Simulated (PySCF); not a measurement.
All of these have the formula C4H8FNSi2. Method used: TDDFT CAM-B3LYP/def2-SVPD, vertical, gas phase, core orbitals frozen in the response in PySCF. Geometries: GFN2-xTB; one conformer of each isolated species. Triplets are in the Tamm–Dancoff approximation.

A. `N#C/C([SiH3])=C(\[SiH3])CF`
B. `C#C[C@@H]1[SiH2]N[SiH2][C@@H]1F`
C. `N[Si@@H]1C=C[SiH2]C=C1F`
D. `N#C[C@@H](F)/C([SiH3])=C/[SiH3]`

Lowest singlet levels (six at most, fewer where fewer were computed) with oscillator strengths:

1. 198 nm (f 0.007); 194 nm (f 0.002); 184 nm (f 0.001); 180 nm (f 0.006); 178 nm (f 0.010); 177 nm (f 0.002); T1 5.44 eV
2. 212 nm (f 0.001); 198 nm (f 0.004); 193 nm (f 0.018); 189 nm (f 0.036); 184 nm (f 0.009); 180 nm (f 0.020); T1 4.17 eV
3. 211 nm (f 0.004); 197 nm (f 0.340); 177 nm (f 0.015); 171 nm (f 0.003); 166 nm (f 0.003); 164 nm (f 0.005); T1 3.90 eV
4. 225 nm (f 0.000); 219 nm (f 0.319); 194 nm (f 0.000); 179 nm (f 0.000); 173 nm (f 0.001); 172 nm (f 0.013); T1 3.42 eV

Question: Which spectrum belongs to which structure?

Answer: 1 = B, 2 = C, 3 = D, 4 = A.
- A: S1 at 5.52 eV, HOMO-1→LUMO (95%); Löwdin shares by element: HOMO carbon 59% or more, nitrogen 17% (atoms not listed hold the other 24%); LUMO carbon 61% or more, nitrogen 12% (atoms not listed hold the other 27%); HOMO -9.33 and LUMO -0.96 eV; point group Cs, 3 of its 6 listed states under f = 0.0005.
- B: S1 at 6.25 eV, HOMO-1→LUMO (76%), HOMO→LUMO (19%); Löwdin shares by element: HOMO carbon 68% or more, nitrogen 9% (atoms not listed hold the other 23%); LUMO silicon 42%, hydrogen 14% or more, nitrogen 8% (atoms not listed hold the other 36%); HOMO -8.77 and LUMO 0.76 eV.
- C: S1 at 5.85 eV, HOMO→LUMO (49%), HOMO-3→LUMO (38%); Löwdin shares by element: HOMO nitrogen 57%, hydrogen 14% or more, silicon 13% or more (atoms not listed hold the other 16%); LUMO carbon 49% or more, silicon 18% (atoms not listed hold the other 33%); HOMO -8.98 and LUMO 0.24 eV.
- D: S1 at 5.87 eV, HOMO-1→LUMO (93%); Löwdin shares by element: HOMO carbon 62% or more, silicon 12% (atoms not listed hold the other 26%); LUMO carbon 54% or more, silicon 17% (atoms not listed hold the other 29%); HOMO -9.68 and LUMO -0.56 eV.
C and D have S1 within 0.03 eV of each other; their strongest listed levels stand at 6.57 eV (f 0.036) and 6.28 eV (f 0.340).

Timing: 4 timed runs behind this (TDDFT CAM-B3LYP/def2-SVPD; inputs of 16 atoms) took 1.9 to 2.3 min of wall time each, on one thread of Arm Neoverse N1 or Arm Neoverse V1. The hosts were shared with other jobs, which can slow a run.
